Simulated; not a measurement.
Problem. Method: non-relativistic Kohn-Sham, LDA (Slater exchange, Perdew-Wang correlation), spin-polarised, spherical densities, point nucleus; open shells are filled with parallel spins first (spin-orbit coupling, left out, can overturn this in heavy ions); computed with a radial shooting solver on a logarithmic mesh with Libxc functionals. Response by self-consistent Sternheimer equations with the Hartree and adiabatic LDA kernel. For heavy and open-shell atoms this level of theory can miss by tens of per cent. Estimate the static dipole polarisabilities of Co ([Ar] 3d7 4s2) and Cl3+ ([Ne] 3s2 3p2) and the C6 coefficients of the three pairs.

Solution. alpha = 51.55 and 4.335 bohr^3; C6 = 430.0 (Co-Co), 60.29 (Co-Cl3+), 11.69 (Cl3+-Cl3+) hartree bohr^6.

Of two timed runs behind this, the shorter took 0.31 s of wall time and the longer 0.59 s, on one thread (processor not recorded).
